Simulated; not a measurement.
**Worked example: the enthalpy of Cl2 + C3H7I → ICl + C3H7Cl**

Species: Cl2, singlet; C3H7I (2-iodopropane) `CC(C)I`, singlet; ICl (iodine monochloride), singlet; C3H7Cl (2-chloropropane) `CC(C)Cl`, singlet. The partners trade Cl for I: Cl–Cl and C–I bonds give way to Cl–I and C–Cl.

Shapes, held fixed at every level: PBE0-D4/def2-TZVP. Programs: an electronic-structure code. The zero-point and thermal terms to 298 K, harmonic and unscaled (PBE0-D4/def2-TZVP), stand in the table.

At HF/def2-SVP; 1 Eh = 2625.50 kJ/mol:

```
species  energy (Eh)  H(298 K) − E (kJ/mol)  tabulated ΔfH (kJ/mol)
    Cl2  -918.658519                   12.6                     0.0
  C3H7I  -414.249263                  263.1                   -40.3
    ICl  -755.991411                   11.9                   +17.4
 C3H7Cl  -576.956460                  265.0                  -144.9
```

Problem. Work out the reaction enthalpy at 298 K from the calculation and from the table of heats.

Solution. 
1. Electronic: (-755.991411) + (-576.956460) − [(-918.658519) + (-414.249263)] = -0.040089 Eh = -105.3 kJ/mol.
2. Zero-point and thermal: (11.9) + (265.0) − [(12.6) + (263.1)] = +1.2 kJ/mol.
3. Computed ΔH = -104.1 kJ/mol.
4. From the heats of formation (Active Thermochemical Tables, CRC Handbook of Chemistry and Physics): (17.4) + (-144.9) − [(0.0) + (-40.3)] = -87.2 kJ/mol.
5. Computed less tabulated: -16.9 kJ/mol. Tabulated heats carry uncertainties of their own.

For atoms past krypton def2 sets carry core potentials with scalar relativity.

Run times: 8 timed runs behind this (inputs of 2 to 11 atoms) took 0.5 s to 3.4 min of wall time each (median 5.1 s), on 2 to 4 threads of various AMD EPYC and Arm Neoverse processors. Launch command of the longest: `dft run in.yaml --threads 2 --pin off --events-out ev --progress --plain --max-ram 4352MiB`. The hosts were shared, so the times are rough. The program was a development build.
